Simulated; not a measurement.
Lv, configuration [Rn] 5f14 6d10 7p4 6f2 (a chosen configuration; the ground configuration is not known).

Method: scalar-relativistic Kohn-Sham, B86b exchange with PBE correlation, spin-polarised, spherical densities, finite nucleus; open shells are filled with parallel spins first (spin-orbit coupling, left out, can overturn this in heavy ions); Fermi nuclear charge, rms radius 6.12 fm (estimated from 0.836 A^(1/3) + 0.57 fm); computed with a radial shooting solver on a logarithmic mesh with Libxc functionals.

Energy parts (hartree):
| part | energy |
|---|---|
| total | -51645.9241 |
| kinetic | 70717.3100 |
| electron-nucleus | -139681.3092 |
| Hartree | 18051.1531 |
| exchange-correlation | -733.0781 |

Orbitals (lengths in bohr, moments of r in powers of bohr; <r^-3> diverges for s and p1/2; r(90%) holds 90 % of the orbital's charge):
orbital  occ.  eigenvalue (hartree)  r(90%)      <r^4>      <r^2>  <r^-3>
1s up       1             -7791.812  0.0176  4.917e-08  0.0001233       -
1s down     1             -7791.811  0.0176  4.917e-08  0.0001233       -
2s up       1             -1616.245  0.0611  5.821e-06   0.001784       -
2s down     1             -1616.245  0.0611  5.821e-06   0.001784       -
2p up       3             -1180.776  0.0654  7.698e-06   0.001944  138300
2p down     3             -1180.776  0.0654  7.698e-06   0.001944  138300
3s up       1             -437.6644   0.149  0.0002096    0.01171       -
3s down     1             -437.6637   0.149  0.0002096    0.01171       -
3p up       3             -322.1064   0.168  0.0003325    0.01456   37000
3p down     3             -322.1057   0.168  0.0003325    0.01456   37000
3d up       5             -257.2256   0.160  0.0002726    0.01254    3062
3d down     5             -257.2250   0.160  0.0002726    0.01254    3062
4s up       1             -127.9560   0.308   0.003889    0.05224       -
4s down     1             -127.9552   0.308   0.003889    0.05224       -
4p up       3             -90.63546   0.352   0.006662    0.06798   10910
4p down     3             -90.63464   0.352   0.006662    0.06798   10910
4d up       5             -65.99563   0.372   0.008138    0.07351   856.1
4d down     5             -65.99477   0.372   0.008138    0.07351   856.1
4f up       7             -43.82832   0.363   0.007224    0.06582   200.9
4f down     7             -43.82747   0.363   0.007224    0.06582   200.9
5s up       1             -35.00378   0.592    0.05463     0.1988       -
5s down     1             -35.00216   0.592    0.05462     0.1988       -
5p up       3             -22.47004   0.696     0.1037     0.2723    3205
5p down     3             -22.46856   0.696     0.1037     0.2723    3205
5d up       5             -13.36443   0.794     0.1733     0.3457   225.2
5d down     5             -13.36265   0.794     0.1732     0.3457   225.2
5f up       7              -5.12516   0.954     0.3590     0.4725   40.62
5f down     7              -5.12276   0.954     0.3587     0.4724   40.63
6s up       1              -7.51518    1.18     0.8567     0.7865       -
6s down     1              -7.51124    1.18     0.8564     0.7865       -
6p up       3              -3.96075    1.48      2.128      1.225   710.6
6p down     3              -3.95638    1.48      2.115      1.222   711.2
6d up       5              -1.44144    2.02      7.235      2.167   34.46
6d down     5              -1.42750    2.00      6.945      2.131   34.99
6f up       2              -0.01900    14.3      17080      91.66  0.1546
7s up       0              -1.21559    2.69      22.79      3.989       -
7s down     0              -1.17642    2.66      21.97      3.912       -
7p up       3              -0.52860    3.76      87.42      7.701   93.65
7p down     1              -0.47141    3.80      90.69      7.778   94.91
7d up       0              -0.11517    7.11       1085      24.96   2.449
7d down     0              -0.07446    7.03      971.1      25.07   2.071

The highest occupied level is 6f up at -0.517 eV. The configuration is held as typed, so some empty levels lie below it. The density falls to 0.001 e/bohr^3 at r = 4.78 bohr.

The run behind this took 0.95 s of wall time on one thread (processor not recorded).
